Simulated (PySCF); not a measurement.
C3H4N2, charge -1, doublet (typed; the unrestricted solution is spin-contaminated), geometry from GFN2-xTB (a state made from the parent by changing its charge; the spin is typed, not shown lowest) (in this run its highest filled SCF level lies above zero, so its values depend strongly on the basis, on diffuse functions most of all); PySCF with CCSD/STO-3G.

A correct input:

The PySCF input:
```python
from pyscf import gto, scf, cc

mol = gto.M(
    atom='''
C    -0.84652934   -0.79820206   -0.09033747
C    -0.98675970    0.56810509   -0.20046441
N     0.30353582    1.16944435    0.00193029
C     1.10396885   -0.00117219    0.31192324
N     0.41553358   -1.16883674    0.17615163
H    -1.63968728   -1.53536007   -0.17101545
H    -1.83265158    1.17121505   -0.49959039
H     0.64061912    1.70945800   -0.82541420
H     2.17415517    0.03804876    0.12271830
''',
    basis='sto-3g',
    charge=-1,
    spin=1,
    verbose=4,
)

mf = scf.UHF(mol)
mf.kernel()

mycc = cc.CCSD(mf)
mycc.kernel()
print('E(CCSD) = %.10f' % mycc.e_tot)
```

It converges to -222.07005 Eh.

Edit:
```diff
     basis='sto-3g',
-    charge=-1,
+    charge=0,
     spin=1,
```

### Question
Predict the outcome of the edited job.

### Answer
The charge was typed as 0. The program stops before any SCF cycle: `RuntimeError: Electron number 36 and spin 1 are not consistent`.

Edit:
```diff
-C     1.10396885   -0.00117219    0.31192324
+Cc     1.10396885   -0.00117219    0.31192324
```

### Question
What does the program do after this edit?

### Answer
The element symbol of atom 4 was typed as Cc. The program stops before any SCF cycle: `RuntimeError: Unsupported atom symbol CC`.

Edit:
```diff
 mf = scf.UHF(mol)
-mf.kernel()
+mf.kernel
+print('E =', mf.e_tot)
```

### Question
What does the program do after this edit?

### Answer
mf.kernel was named but not called. The script prints E = 0, as no SCF has run by then; the correlated step runs the SCF itself and ends at -222.07005 Eh, so the printed SCF energy alone is wrong.

Edit:
```diff
     charge=-1,
-    spin=1,
+    spin=3,
 )
```

### Question
What does the program do after this edit?

### Answer
The spin was typed as 3, another state of the same parity. The run ends without an error, but with the wrong result: -221.86829 Eh against -222.07005 Eh for the correct input (126.6 kcal/mol). Signs: electrons (alpha, beta) 20, 17 in place of 19, 18; <S^2> 3.77 in place of 0.93.
